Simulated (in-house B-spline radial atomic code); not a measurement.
Ionisation energies with and without relativity, with size and susceptibility from the Dirac run. Dirac energy differences include first-order Breit, QED and recoil terms. NIST's values go from ground level to ground level; the uncertainty of those that are theory runs from under 0.1 % in few-electron ions to several per cent in heavy many-electron ones. Computed with a radial B-spline atomic code at the basis-set limit: non-relativistic Hartree-Fock and Dirac-Hartree-Fock, averages of the configuration (point nuclei without relativity, finite nuclei with it).

For ions that NIST doesn't list, the configuration is carried over from the isoelectronic series.

```tsv
ion	configuration	configuration after	ionisation non-relativistic (eV)	ionisation Dirac Breit and QED (eV)	tabulated value (eV)	radius at density 0.001 (bohr)	diamagnetic susceptibility (10⁻⁶ cm³/mol)
Ne2+	[He] 2s2 2p4	[He] 2s2 2p3	65.59	65.57	63.4233	2.344	-3.9337
P2+	[Ne] 3s2 3p1	[Ne] 3s2	29.43	29.42	30.20264	3.478	-11.138
Zn2+	[Ar] 3d10	[Ar] 3d9	37.48	37.15	39.7233	2.785	-11.669
Br2+	[Ar] 3d10 4s2 4p3	[Ar] 3d10 4s2 4p2	33.05	33.10	34.871	3.556	-19.997
Kr2+	[Ar] 3d10 4s2 4p4	[Ar] 3d10 4s2 4p3	36.01	36.07	35.838	3.488	-20.493
Sn2+	[Kr] 4d10 5s2	[Kr] 4d10 5s1	27.44	28.52	30.506	3.751	-27.59
Xe2+	[Kr] 4d10 5s2 5p4	[Kr] 4d10 5s2 5p3	30.67	30.84	31.05	3.886	-34.281
Tb2+	[Xe] 4f9	[Xe] 4f8	24.75	20.59	21.82	3.391	-30.38
Ac2+	[Rn] 7s1	[Xe] 4f14 5d10 6s2 6p6	15.12	16.60	17.436	4.602	-54.848
Th2+	[Rn] 5f1 6d1	[Rn] 5f1	17.78	16.61	18.32	4.167	-50.204
Am2+	[Rn] 5f7	[Rn] 5f6	26.01	19.20	21.7	3.683	-44.258
Bh2+	[Rn] 5f14 6d4 7s1	[Rn] 5f14 6d4	19.69	25.18	26.7	4.065	-48.804
Rg2+	[Rn] 5f14 6d7 7s2	[Rn] 5f14 6d6 7s2	38.44	33.27	-	3.905	-50.187
```

Timing: 52 timed runs behind this needed 0.03 to 2.5 s of wall time each (median 0.46 s), on one thread (processor not recorded).
